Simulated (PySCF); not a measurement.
Match the calculated data to a structure.

All candidates are C4H5ClF2O.

- 1H NMR: chemical shifts (computed TMS as zero) by class: 4.94 (2 H), 4.82 (2 H), 3.72 (1 H) ppm [GIAO PBE0/pcSseg-1]
- Dipole: 1.56 D [B3LYP/def2-SVPD]
- 13C NMR: chemical shifts (computed TMS as zero) by class: 141.6 (1 C), 72.6 (2 C), 48.8 (1 C) ppm [GIAO PBE0/pcSseg-1]
- Rotational structure: rotational constants A, B, C: 2.961, 1.266, 1.084 GHz [GFN2-xTB]
- NMR, other nuclei: isotropic shieldings of nuclei other than C and H, by class: 338 (1 O), 244 (2 F), 610 (1 Cl) ppm [GIAO PBE0/pcSseg-1]
- UV, first state: lowest singlet excitation: 6.39 eV (194 nm, f = 0.002) [TDDFT B3LYP/def2-SVPD]
- Polarisability: 65.6 au [B3LYP/def2-SVPD]

Gas-phase values; electronic properties from PySCF, density fitting. Levels stand in brackets. The structure is a single GFN2-xTB conformer in the gas phase; no vibrational or solvent corrections. Each NMR value is the plain mean over a class of atoms that symmetry, rotation or inversion makes alike.

**Question.** Which candidate is it?
A. `FC(F)(Cl)C1COC1`
B. `FC[C@@](F)(Cl)[C@H]1CO1`
C. `FC(F)(Cl)[C@@H]1CCO1`
D. `F[C@@H](CCl)[C@H]1O[C@@H]1F`
E. `CCC(F)(F)C(=O)Cl`

**Answer.** A. It is `FC(F)(Cl)C1COC1`. Numbering: `[F:1][C:2]([F:3])([Cl:4])[CH:5]1[CH2:6][O:7][CH2:8]1`. Its formula, C4H5ClF2O, gives 1 degree of unsaturation: 1 ring and 0 π bonds in the structure found. 4 carbons fall into 3 classes; from least to most shielded: CF2 carbon [C2] (141.6 ppm), ring sp3 carbon bound to oxygen [C6/C8] (72.6 ppm, 2 C), four-membered-ring carbon [C5] (48.8 ppm). Hydrogen classes from least to most shielded: 2 H on 2 like atoms (sp3 carbon bound to oxygen), C6/C8 (4.94 ppm), 2 H on 2 like atoms (sp3 carbon bound to oxygen), C6/C8 (4.82 ppm), 1 H on a four-membered-ring carbon, C5 (3.72 ppm). The other shieldings belong to: 338 ppm, cyclic ether oxygen [O7]; 244 ppm, fluorine of a CF2 group [F1/F3]; 610 ppm, chlorine on a fluorinated carbon [Cl4]. S1 is mainly HOMO→LUMO (weight 0.98); the largest Löwdin shares of the orbital it empties are 0.60 on the cyclic ether oxygen, 0.09 on each of 2 atoms of one kind (sp3 carbon bound to oxygen) and 0.05 on a methylene hydrogen, of the orbital it fills 0.56 on the chlorine on a fluorinated carbon and 0.28 on the CF2 carbon. The optimised geometry has point group C1 and is an asymmetric top.

The others, at the same levels:
- `FC[C@@](F)(Cl)[C@H]1CO1` fails: it has 4 carbon classes against 3; its computed 13C shifts are 121.0 (1 C), 84.5 (1 C), 55.4 (1 C), 43.4 (1 C) ppm, 1H shifts are 5.20 (1 H), 4.61 (1 H), 3.36 (1 H), 2.71 (1 H), 2.64 (1 H) ppm and lowest singlet excitation is 6.85 eV (181 nm, f = 0.016) (against 6.39 eV).
- `CCC(F)(F)C(=O)Cl` fails: it has 4 carbon classes against 3; its computed 13C shifts are 178.5 (1 C), 126.1 (1 C), 34.2 (1 C), 8.8 (1 C) ppm, 1H shifts are 2.30 (2 H), 1.01 (3 H) ppm and rotational constant A is 2.117 GHz (against 2.961 GHz).
- `F[C@@H](CCl)[C@H]1O[C@@H]1F` fails: it has 4 carbon classes against 3; its computed 13C shifts are 91.9 (1 C), 89.1 (1 C), 54.3 (1 C), 45.7 (1 C) ppm, 1H shifts are 5.53 (1 H), 4.89 (1 H), 3.91 (1 H), 3.72 (1 H), 3.38 (1 H) ppm and smallest rotational constant is 0.776 GHz (against 1.084 GHz).
- `FC(F)(Cl)[C@@H]1CCO1` fails: it has 4 carbon classes against 3; its computed 13C shifts are 145.2 (1 C), 84.8 (1 C), 72.0 (1 C), 25.7 (1 C) ppm, 1H shifts are 4.97 (1 H), 4.93 (1 H), 4.80 (1 H), 2.87 (1 H), 2.67 (1 H) ppm and lowest singlet excitation is 6.64 eV (187 nm, f = 0.023) (against 6.39 eV).

Each candidate is one conformer, not necessarily the lowest. The conformers computed, where there is a choice (atom-mapped SMILES and torsion angles):
- `[F:1][C:2]([F:3])([Cl:4])[CH:5]1[CH2:6][O:7][CH2:8]1`: F1–C2–C5–C6 44°
- `[F:1][CH2:2][C@@:3]([F:4])([Cl:5])[C@H:6]1[CH2:7][O:8]1`: F1–C2–C3–F4 -168°, C2–C3–C6–C7 -49°
- `[CH3:1][CH2:2][C:3]([F:4])([F:5])[C:6](=[O:7])[Cl:8]`: C1–C2–C3–F4 -66°, C2–C3–C6–O7 -106°
- `[F:1][C@@H:2]([CH2:3][Cl:4])[C@H:5]1[O:6][C@@H:7]1[F:8]`: F1–C2–C3–Cl4 -170°, F1–C2–C5–O6 -60°
- `[F:1][C:2]([F:3])([Cl:4])[C@@H:5]1[CH2:6][CH2:7][O:8]1`: F1–C2–C5–C6 -179°

Wall time of the runs with 13 atoms in the input: PBE0/pcSseg-1 NMR shielding (5 runs), 17 to 50 s each; TDDFT PBE0/def2-SVPD (2 runs), 25 to 75 s each; TDDFT B3LYP/def2-SVPD (3 runs), 74 to 77 s each. They ran on one thread of Arm Neoverse N1 or Arm Neoverse V2 (where recorded). The times give a sense of scale, and aren't a controlled comparison. Some hosts were shared with other jobs, which can slow a run.
